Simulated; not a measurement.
All-electron atom: Md41+ in [Kr] 4d10 4f14 (the NIST ground configuration).

All-electron calculation, Dirac Kohn-Sham, PBE, spin-unpolarised, spherical densities, finite nucleus; Fermi nuclear charge, rms radius 5.89 fm (estimated from 0.836 A^(1/3) + 0.57 fm). Program: a radial shooting solver on a logarithmic mesh with Libxc functionals.

Energy parts (Ry):
| part | energy |
|---|---|
| total | -69834.2011 |
| kinetic | 90900.3227 |
| electron-nucleus | -178343.3518 |
| Hartree | 18633.9625 |
| exchange-correlation | -1025.1344 |

Orbitals (lengths in bohr, moments of r in powers of bohr; r(max) is where P^2 peaks):
orbital  occ.  eigenvalue (Ry)      <r>    r(max)       <r^4>
1s1/2       2        -10824.68  0.01181  0.006778   1.173e-07
2s1/2       2        -2184.773  0.04863   0.04182  0.00001507
2p1/2       2        -2121.081  0.03875   0.02890   8.302e-06
2p3/2       4        -1667.884  0.05027   0.03907  0.00001874
3s1/2       2        -644.9893   0.1271    0.1187   0.0005312
3p1/2       2        -615.1335   0.1185    0.1090   0.0004399
3p3/2       4        -507.6498   0.1390    0.1289   0.0007910
3d3/2       4        -460.8142   0.1191   0.09827   0.0004860
3d5/2       6        -440.2506   0.1249    0.1034   0.0005704
4s1/2       2        -246.0384   0.2712    0.2615    0.009826
4p1/2       2        -231.9998   0.2674    0.2562    0.009646
4p3/2       4        -201.7348   0.3040    0.2926     0.01574
4d3/2       4        -179.6186   0.2955    0.2783     0.01508
4d5/2       6        -174.1437   0.3055    0.2881     0.01705
4f5/2       6        -145.2558   0.2835    0.2375     0.01402
4f7/2       8        -143.6651   0.2881    0.2417     0.01481

The highest occupied level is 4f7/2 at -1954.7 eV. The density falls to 0.001 e/bohr^3 at r = 0.95 bohr.

The run behind this took 0.11 s (wall time) on one thread (processor not recorded).
